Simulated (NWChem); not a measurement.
System: BH2OCl2F; SMILES of its parts FB(Cl)Cl.O

```xyz
7

B      0.2230     0.0397     0.1830
F      1.1126     0.0326     1.2024
Cl    -0.6757     1.5758    -0.0458
Cl    -0.7559    -1.4971     0.0304
O      1.2441    -0.0979    -1.1475
H      1.1021    -1.0004    -1.4812
H      2.1541    -0.0462    -0.8132
```
Atoms are numbered in this order, from 1.

All runs: NWChem. Pople sets run with spherical d functions. Geometry: optimised at PBE0/def2-SVP. Level M06-L/6-31G*: energy and gradient on several grids; changes count from the extra-fine grid, which is no exact limit either.

Task: Which is the coarsest grid (medium; coarse; xfine; fine; xcoarse) from which on the energy stays within 500 μHa and each gradient component within 500 μHa/bohr of xfine?

Result: medium.
```tsv
grid	size of the energy change (μHa)	largest change of a gradient component (μHa/bohr)	time, medium = 1 (rough)
xcoarse	9000	6000	about 1
coarse	1000	300	about 1
medium	60	200	about 1
fine	< 10	70	about 1
xfine	< 10	< 30	2
```
